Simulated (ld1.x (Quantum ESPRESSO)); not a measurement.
**zinc: excitation energies, all-electron against ultrasoft**

```
Element                 : Zn (Z = 30)
Generator               : ld1.x (Quantum ESPRESSO) 7.5
Type                    : ultrasoft
Functional              : PBE
Relativity              : non-relativistic
Frozen core             : [Ar]
Valence charge          : 12
Reference configuration : 3d10 4s1 4p1
Partial waves           : 4s (bound): rcut 1.55, rcutus 1.95 bohr; 4s channel at -0.2 Ry: rcut 1.55, rcutus 1.95 bohr; 4p (bound): rcut 2.75, rcutus 3.25 bohr; 4p channel at 3.25 Ry: rcut 2.75, rcutus 3.25 bohr; 3d (bound): rcut 0.75, rcutus 0.90 bohr; 3d channel at -0.1 Ry: rcut 0.75, rcutus 0.90 bohr
Local potential         : all-electron potential smoothed inside 3.42 bohr (lloc = -1)
Core correction         : none
Augmentation charge     : PSQ, radius 0.85 bohr
```

Energies are relative to the spin-unpolarised reference configuration 3d10 4s1 4p1; without spin polarisation the order of configurations can differ from experiment. Not all tests gave a result: test run stopped at test 4 of 7 (negative rho).

Its overlap operator is not positive definite in a basis up to 400 Ry (lowest eigenvalue p -0.18), so the file is unfit for use: the generalised eigenproblem breaks down once the basis is large enough, and its test numbers describe a broken file.

```json
{"valence configuration": "3d10 4s2 4p0", "charge": "0", "ΔE all-electron (eV)": "-4.871", "error AE − PS (meV)": "-8.3"}
{"valence configuration": "3d10 4s1 4p0", "charge": "+1", "ΔE all-electron (eV)": "4.796", "error AE − PS (meV)": "-2.2"}
{"valence configuration": "3d10 4s0 4p0", "charge": "+2", "ΔE all-electron (eV)": "22.879", "error AE − PS (meV)": "+9.1"}
```

Levels in the configuration 3d10 4s0 4p0:

```csv
level,all-electron (eV),pseudo (eV)
3d,-31.081,-30.912
```

The ghost test of this file was not conclusive.

Run time: the calculation behind this took 0.81 s (wall time) on one thread (processor not recorded).
